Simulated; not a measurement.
`C#C[Si](F)(F)[GaH2]` + `[GeH3][TeH]` → `[GaH2][Te][GeH3]` + `C#C[SiH](F)F` at 500 K and 1 bar (cleavage of the Ga–Si bond).

Calculated with an electronic-structure code (gas phase, PBE0-D4/def2-TZVP geometries, no zero-point term in ΔE). CBS: MP2 limit from def2 TZ/QZ plus the TZ coupled-cluster correction, frozen cores. Elements past krypton have def2 core potentials. For Ga, Ge, Te outer-core shells are correlated without core-valence functions, which leaves a few kJ/mol of doubt a bond. Scalar relativity is left out up to krypton.

```json
{"species": "`C#C[Si](F)(F)[GaH2]`", "CCSD(T)/CBS energy (Eh)": "-2490.57883", "H − E (kJ/mol)": "157.6", "S (J/(mol·K))": "475.3"}
{"species": "`[GeH3][TeH]`", "CCSD(T)/CBS energy (Eh)": "-2346.24724", "H − E (kJ/mol)": "110.0", "S (J/(mol·K))": "352.4"}
{"species": "`[GaH2][Te][GeH3]`", "CCSD(T)/CBS energy (Eh)": "-4270.82186", "H − E (kJ/mol)": "143.9", "S (J/(mol·K))": "442.1"}
{"species": "`C#C[SiH](F)F`", "CCSD(T)/CBS energy (Eh)": "-566.05448", "H − E (kJ/mol)": "127.8", "S (J/(mol·K))": "370.0"}
```

H − E and S are ideal-gas, rigid-rotor, harmonic terms from PBE0-D4/def2-TZVP. 1 Eh = 2625.50 kJ/mol, R = 8.31446 J/(mol·K).

**Question.** By hand: ΔE, ΔH, ΔS and ΔG.

**Answer.** ΔE = (-4270.82186) + (-566.05448) − (-2490.57883) − (-2346.24724) = -0.05027 Eh = -132.0 kJ/mol. Δ(H − E) = 143.9 + 127.8 − 157.6 − 110.0 = 4.1, so ΔH = -127.9 kJ/mol. ΔS = 442.1 + 370.0 − 475.3 − 352.4 = -15.6 J/(mol·K). ΔG = -127.9 − 500 × (-15.6)/1000 = -120.1 kJ/mol.

**Question.** By hand: the equilibrium constant, and the temperature at which ΔG would vanish if ΔH and ΔS stayed fixed.

**Answer.** log₁₀ K = −ΔG/(RT ln 10) = 12.5. ΔG = 0 at ΔH/ΔS = 8199 K, far beyond where these terms or the molecules hold.

ΔH outweighs TΔS. A doubt of 5 kJ/mol in ΔE shifts log₁₀ K by 0.5 here. Modes under 60 cm⁻¹, often nearly free rotors, make the harmonic entropy too high. These are equilibria of isolated gas molecules and say nothing of rates. Largest T1 diagnostic: 0.013 (customary marks: 0.02 for closed shells, 0.045 for open ones).

Wall-clock times of runs on species here (6 to 9 atoms): PBE0-D4/def2-TZVP relaxation (4 runs), 14 s to 1.7 min each; PBE0-D4/def2-TZVP vibrational analysis (4 runs), 58 s to 2.2 min each. They ran on 2 to 4 threads of Arm Neoverse V2 or Intel Xeon Platinum 8488C (where recorded). Some hosts were shared, so the times are rough. The program was a development build.
